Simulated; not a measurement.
Basis-set extrapolation for CH$_{8}$BNSSi (PBE0-D4/def2-TZVP geometry, frozen core). Multiplicity 1, RHF reference.

```json
{"": "HF", "def2-TZVPP": "-808.228136", "def2-QZVPP": "-808.254567"}
{"": "MP2 correlation", "def2-TZVPP": "-0.809027", "def2-QZVPP": "-0.867518"}
{"": "CCSD(T) correlation", "def2-TZVPP": "-0.902629", "def2-QZVPP": "not run"}
```

Energies in hartree. Use E(X) = E(∞) + A·exp(−7.88·√X) for Hartree–Fock and E(X) = E(∞) + B·X^(−2.97) for correlation, with X = 3 and 4, and add CCSD(T) minus MP2 of the smaller set to the MP2 limit.

**Question.** What is the CCSD(T) energy at the basis-set limit?

**Answer.** HF limit: -808.254567 + (-0.026431) × 0.13774 = -808.25821. MP2 limit: -0.867518 + (-0.058491) × 0.74074 = -0.91084. Higher-order term: -0.902629 − (-0.809027) = -0.09360. Total: -809.26265 hartree, 3.59 eV below CCSD(T)/def2-TZVPP.

Wall-clock times of runs on this molecule (13 atoms): PBE0-D4/def2-TZVPP single point, 3.1 s; PBE0-D4/def2-TZVP vibrational analysis, 2.6 min. They ran on 4 threads of Intel Xeon Platinum 8488C. The hosts were shared, so the times are rough. The program was a development build.
